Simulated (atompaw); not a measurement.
How hard is this technetium PAW (atompaw) potential?

| Item | Value |
| --- | --- |
| Element | Tc |
| Generator | atompaw 4.2.0.5 |
| Type | PAW |
| Functional | PBEsol |
| Relativity | scalar-relativistic |
| Frozen core | [Ar] 3d10 |
| Valence charge | 15 |
| Reference configuration | 4s2 4p6 4d5 5s2 5p0 |
| Partial waves | 4s (bound): rc 1.75 bohr; 5s (bound): rc 2.15 bohr; 4p (bound): rc 1.80 bohr; 5p (bound, empty): rc 2.15 bohr; 4d (bound): rc 1.95 bohr; 4d channel at 0.05 Ry: rc 1.95 bohr |
| Local potential | troulliermartins scheme with l = 3 at 0 Ry, radius 1.65 bohr |
| Core correction | smooth core density matched at 2.00 bohr |
| Augmentation charge | besselshape compensation charge, radius 1.75 bohr; PAW radius 2.15 bohr; waves and projectors: custom polynom2 7 10 vanderbiltortho |

The pseudo-atom Hamiltonian at the reference potential is diagonalised in spherical Bessel functions j_l(qr) that vanish at 20 bohr, with q² up to the cutoff. All-electron valence levels (Ry): 4s -5.3886, 5s -0.3735, 4p -3.3295, 5p -0.1013, 4d -0.4903.

Task: How do the lowest levels (Ry) of each channel move with the cutoff, and are there ghosts?

Result:

| cutoff (Ry) | s #1 | s #2 | p #1 | p #2 | p #3 | d #1 | f #1 | f #2 | Σ f·Δε (mRy) |
| --- | --- | --- | --- | --- | --- | --- | --- | --- | --- |
| 8 | -5.0659 | -0.3711 | -2.0689 | -0.0754 | 0.0530 | -0.1007 | 0.1089 | 0.2301 | 10161.8 |
| 12 | -5.3543 | -0.3732 | -3.1242 | -0.0994 | 0.0480 | -0.3633 | 0.1089 | 0.2301 | 1936.6 |
| 18 | -5.3879 | -0.3734 | -3.3221 | -0.1013 | 0.0476 | -0.4832 | 0.1089 | 0.2301 | 81.7 |
| 25 | -5.3886 | -0.3735 | -3.3294 | -0.1013 | 0.0476 | -0.4901 | 0.1089 | 0.2301 | 1.9 |
| 30 | -5.3886 | -0.3735 | -3.3294 | -0.1013 | 0.0476 | -0.4901 | 0.1089 | 0.2301 | 1.5 |
| 40 | -5.3886 | -0.3735 | -3.3294 | -0.1013 | 0.0476 | -0.4902 | 0.1089 | 0.2301 | 1.2 |
| 50 | -5.3886 | -0.3735 | -3.3294 | -0.1013 | 0.0476 | -0.4902 | 0.1089 | 0.2301 | 0.9 |
| 60 | -5.3886 | -0.3735 | -3.3295 | -0.1013 | 0.0476 | -0.4902 | 0.1089 | 0.2301 | 0.8 |
| 400 | -5.3886 | -0.3735 | -3.3295 | -0.1013 | 0.0476 | -0.4903 | 0.1089 | 0.2301 | 0.0 |

Result: no extra level below or beside the all-electron valence levels (s, p, d, f tested); 10 mRy is reached at 25 Ry and 1 mRy at 50 Ry.

The atompaw run behind this took 3.1 s on one thread (processor not recorded).
